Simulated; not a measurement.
Consider the cleavage of the Si–Si bond: `C[SiH2][SiH2]S` + `CNC` → `CN(C)[SiH2]S` + `C[SiH3]`.

Program: an electronic-structure code. Geometries: PBE0-D4/def2-TZVP. ΔE: electronic, gas phase. CBS: MP2 limit from def2 TZ/QZ plus the TZ coupled-cluster correction, frozen cores. This one scheme is used for every species. Functionals use def2-TZVPP. B3LYP here is the variant with VWN-RPA as its local correlation; programs differ in this. Each species was taken in one conformer, which may not be the lowest.

```json
{"level": "PBE0-D4", "ΔE (kcal/mol)": "-11.3", "difference from CCSD(T)/CBS": "3.2"}
{"level": "B3LYP-D4", "ΔE (kcal/mol)": "-14.3", "difference from CCSD(T)/CBS": "0.2"}
{"level": "ωB97X-V", "ΔE (kcal/mol)": "-13.9", "difference from CCSD(T)/CBS": "0.6"}
{"level": "ωB97M-V", "ΔE (kcal/mol)": "-15.3", "difference from CCSD(T)/CBS": "-0.8"}
{"level": "B2PLYP", "ΔE (kcal/mol)": "-15.0", "difference from CCSD(T)/CBS": "-0.5"}
{"level": "PBE", "ΔE (kcal/mol)": "-9.8", "difference from CCSD(T)/CBS": "4.7"}
{"level": "PBE0", "ΔE (kcal/mol)": "-10.8", "difference from CCSD(T)/CBS": "3.7"}
{"level": "B3LYP", "ΔE (kcal/mol)": "-13.5", "difference from CCSD(T)/CBS": "1.0"}
{"level": "HF/def2-TZVPP", "ΔE (kcal/mol)": "-16.1", "difference from CCSD(T)/CBS": "-1.6"}
{"level": "MP2/def2-TZVPP", "ΔE (kcal/mol)": "-16.9", "difference from CCSD(T)/CBS": "-2.4"}
{"level": "SCS-MP2/def2-TZVPP", "ΔE (kcal/mol)": "-16.9", "difference from CCSD(T)/CBS": "-2.4"}
{"level": "HF/def2-QZVPP", "ΔE (kcal/mol)": "-16.4", "difference from CCSD(T)/CBS": "-1.9"}
{"level": "SCS-MP2/def2-QZVPP", "ΔE (kcal/mol)": "-16.8", "difference from CCSD(T)/CBS": "-2.3"}
{"level": "HF/CBS(def2)", "ΔE (kcal/mol)": "-16.5", "difference from CCSD(T)/CBS": "-2.0"}
{"level": "MP2/CBS(def2)", "ΔE (kcal/mol)": "-16.6", "difference from CCSD(T)/CBS": "-2.1"}
{"level": "CCSD/CBS(def2)", "ΔE (kcal/mol)": "-14.6", "difference from CCSD(T)/CBS": "-0.1"}
{"level": "CCSD(T)/CBS", "ΔE (kcal/mol)": "-14.5", "difference from CCSD(T)/CBS": "0"}
```

Largest T1 diagnostic among the species: 0.011.

From PBE to PBE0 (25 % exact exchange), in def2-TZVPP and without D4, ΔE moves by −1.0 kcal/mol. The D4 term adds −0.8 kcal/mol with B3LYP and −0.5 kcal/mol with PBE0; it sums over pairs of atoms, weighted by their polarisabilities, and B3LYP, whose exchange is more repulsive, gets the larger term.

CCSD(T)/CBS has its own doubt, a few kJ/mol and more with outer-core shells, so smaller differences from it don't rank the levels.

Wall times of runs on species here (8 to 14 atoms): PBE0-D4/def2-TZVPP single point (4 runs), 0.7 to 4 s each; B97M-V/def2-TZVPP single point (3 runs), 2.5 to 11 s each; wB97X-V/def2-TZVPP single point (4 runs), 2.1 to 11 s each; PBE0-D4/def2-TZVP relaxation (4 runs), 2.9 to 31 s each; MP2/def2-QZVPP single point (3 runs), 12 to 34 s each; CCSD(T)/def2-TZVPP single point (4 runs), 3.9 s to 14 min each. They ran on 2 to 4 threads of Arm Neoverse V1 or Arm Neoverse V2 (where recorded). Some hosts were shared, and the program was a development build.
